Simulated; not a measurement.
Calculated with an electronic-structure code (gas phase, PBE0-D4/def2-TZVP geometries, no zero-point term in ΔE). CCSD(T)/CBS is the MP2 limit (def2-TZVPP, def2-QZVPP) plus CCSD(T) − MP2 in def2-TZVPP, frozen cores. This one scheme is used for every species. DFT in def2-TZVPP. One conformer a species, not always the lowest.

Consider the ligand exchange at the Si–C bond: `CC[Si](O)(F)F` + `N[SiH](O)F` → `O[SiH](F)N[Si](O)(F)F` + ethane.

```
                species  PBE0-D4 energy (Eh)
        `CC[Si](O)(F)F`           -644.12432
           `N[SiH](O)F`           -521.63404
`O[SiH](F)N[Si](O)(F)F`          -1086.03170
                   `CC`            -79.75426
```

Work out ΔE.

ΔE = (-1086.03170) + (-79.75426) − (-644.12432) − (-521.63404) = -0.02760 Eh = -17.3 kcal/mol. CCSD(T)/CBS gives -18.2 kcal/mol.

Largest T1 diagnostic among the species: 0.012.

From PBE to PBE0 (25 % exact exchange), in def2-TZVPP and without D4, ΔE moves by −1.2 kcal/mol. The D4 term adds −0.9 kcal/mol with B3LYP and −0.5 kcal/mol with PBE0; it sums over pairs of atoms, weighted by their polarisabilities, and B3LYP, whose exchange is more repulsive, gets the larger term. In def2-TZVPP, CCSD(T) changes the Hartree–Fock value by +2.1 kcal/mol (the triples alone add +0.2 kcal/mol) and MP2 changes it by +2.2 kcal/mol.

B3LYP here is the variant with VWN-RPA as its local correlation; programs differ in this.

Wall times of runs on species here (8 to 12 atoms): PBE0-D4/def2-TZVPP single point (4 runs), 0.65 to 3.8 s each on 2 to 4 threads, plus one NVIDIA H100 GPU for one of the runs; CCSD(T)/def2-QZVPP single point (2 runs), 13 s to 4.8 min each on 2 threads, plus one NVIDIA H100 GPU for one of the runs. They ran on AMD EPYC 7R13 or Arm Neoverse V2 (where recorded). Some hosts and some GPUs were shared, and the program was a development build.
